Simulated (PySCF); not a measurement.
Compound: C₇H₅BF₂O.
Geometry (PBE0-D3(BJ)/def2-SVP, Å), atoms numbered from 1 in this order:
```
atom  x, y, z in Å
O1     3.421    0.219    1.424
C2     2.840   -0.307    0.510
C3     1.388   -0.157    0.250
C4     0.612    0.638    1.102
C5    -0.746    0.784    0.856
C6    -1.348    0.142   -0.241
B7    -2.863    0.316   -0.518
F8    -3.623    1.067    0.254
F9    -3.448   -0.280   -1.540
C10   -0.559   -0.654   -1.085
C11    0.802   -0.803   -0.843
H12    3.380   -0.961   -0.222
H13    1.102    1.128    1.947
H14   -1.358    1.403    1.516
H15   -1.022   -1.156   -1.938
H16    1.420   -1.422   -1.501
```

Linear response at wB97X-D/def2-SVPD (PySCF, frozen core in the response, non-relativistic).

Static isotropic polarisability: 98.09 au (14.53 Å³), principal values 55.8, 100.0, 138.5 au.

(1) What is the polarisability at 1064 nm and at the sodium D line?

(2) What is the isotropic C6 coefficient between two such molecules, C6 = (3/π)∫α(iω)² dω?

(3) Which effective excitation energy ω̄ makes London's formula C6 = (3/4)α²ω̄ exact here?

(4) How many electrons N does the Slater–Kirkwood formula C6 = (3/4)·√N·α^(3/2) need to give this C6?

(5) What does −C6/R⁶ come to at R = 12 Å between centres?

(6) What molar refraction at the D line follows from R = (4π/3)·N_A·α′, with α′ the polarisability volume?

(7) The lowest 6 singlets have (eV, f): 3.75, 0.000; 4.70, 0.036; 5.22, 0.372; 6.51, 0.003; 6.55, 0.001; 6.63, 0.000. What share of the static polarisability do they carry in the sum over states α = Σ f/ω²?

(8) How anisotropic is the static polarisability, by Δα² = ½[(α1 − α2)² + (α2 − α3)² + (α3 − α1)²]?

Results:

(1) 99.54 au at 1064 nm (+1.5 %), 103.23 au at 589.3 nm (+5.2 %). The rise at 589.3 nm is 3.54 times that at 1064 nm; a pure ω² law gives 3.26. The lowest singlet lies at 330 nm, shorter than both wavelengths.

(2) 3627 au (Eh·bohr⁶) by a ten-point quadrature over imaginary frequencies, which is 2170 eV·Å⁶ or 209 J·nm⁶/mol.

(3) ω̄ = 4·C6/(3α²) = 0.503 Eh = 13.7 eV. A one-pole form α(ω) = α/(1 − ω²/ω̄²) fitted to the 1064 nm value gives 9.6 eV.

(4) N = (4·C6/3)²/α³ = 24.8; the species has 78 electrons in all.

(5) -70 J/mol. This is the leading, orientation-averaged term; C8 and higher terms are left out.

(6) α′ = 15.30 Å³ gives R = 38.59 cm³/mol, for isolated, non-vibrating species.

(7) 11.36 au, 11.6 % of α; the largest term, 10.09 au, is that of the state at 5.22 eV. Their oscillator strengths add up to 0.41. Higher states carry the rest.

(8) Δα = 71.6 au, or 0.73 of the isotropic value.

One conformer stands for the species.

Note: wB97X-D ran without an empirical dispersion term, which enters the total energy and its gradient alone.

Timing: the TDDFT wB97X-D/def2-SVPD run behind this (16 atoms in its input) took 1.9 min (wall time) on one thread (processor not recorded).
